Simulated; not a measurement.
Hs2+, configuration [Rn] 5f14 6d5 7s1.

Calculated with a radial shooting solver on a logarithmic mesh with Libxc functionals: scalar-relativistic Kohn-Sham, PBEsol, spin-unpolarised, spherical densities, point nucleus.

Energy parts (hartree):
total: -42614.2449
kinetic: 55450.2705
electron-nucleus: -112701.9001
Hartree: 15265.0373
exchange-correlation: -627.6526

Orbitals (lengths in bohr, moments of r in powers of bohr; r(max) is where P^2 peaks; r(90%) holds 90 % of the orbital's charge):
\begin{tabular}{lrrrrr}
orbital & occ. & eigenvalue (hartree) & r(max) & r(90%) & <r> \\ \hline
1s & 2 & -6435.760 & 0.005746 & 0.0198 & 0.01044 \\
2s & 2 & -1287.641 & 0.03663 & 0.0693 & 0.04388 \\
2p & 6 & -986.3032 & 0.03348 & 0.0717 & 0.04359 \\
3s & 2 & -341.7059 & 0.1056 & 0.169 & 0.1143 \\
3p & 6 & -261.0111 & 0.1133 & 0.185 & 0.1232 \\
3d & 10 & -209.3590 & 0.09361 & 0.175 & 0.1133 \\
4s & 2 & -95.86402 & 0.2341 & 0.349 & 0.2442 \\
4p & 6 & -69.77555 & 0.2599 & 0.392 & 0.2721 \\
4d & 10 & -50.10465 & 0.2624 & 0.413 & 0.2809 \\
4f & 14 & -31.27430 & 0.2219 & 0.408 & 0.2680 \\
5s & 2 & -24.31734 & 0.4691 & 0.683 & 0.4859 \\
5p & 6 & -15.74977 & 0.5347 & 0.793 & 0.5601 \\
5d & 10 & -8.72696 & 0.5904 & 0.920 & 0.6369 \\
6s & 2 & -4.59781 & 0.9492 & 1.44 & 1.020 \\
6p & 6 & -2.44041 & 1.159 & 1.84 & 1.287 \\
5f & 14 & -2.29000 & 0.6698 & 1.22 & 0.8009 \\
7s & 1 & -0.88202 & 2.220 & 3.54 & 2.478 \\
6d & 5 & -0.84777 & 1.559 & 2.83 & 1.887 \\
7p & 0 & -0.51141 & 2.995 & 4.85 & 3.377 \\
\end{tabular}

The highest occupied level is 6d at -23.069 eV. The density falls to 0.001 e/bohr^3 at r = 3.98 bohr. Summed over all electrons, <r^2> = 61.54 bohr^2, which gives a Langevin (diamagnetic) susceptibility term of -48.7 x 10^-6 cm^3/mol.

Run time: the calculation behind this needed 0.23 s on one thread (processor not recorded).
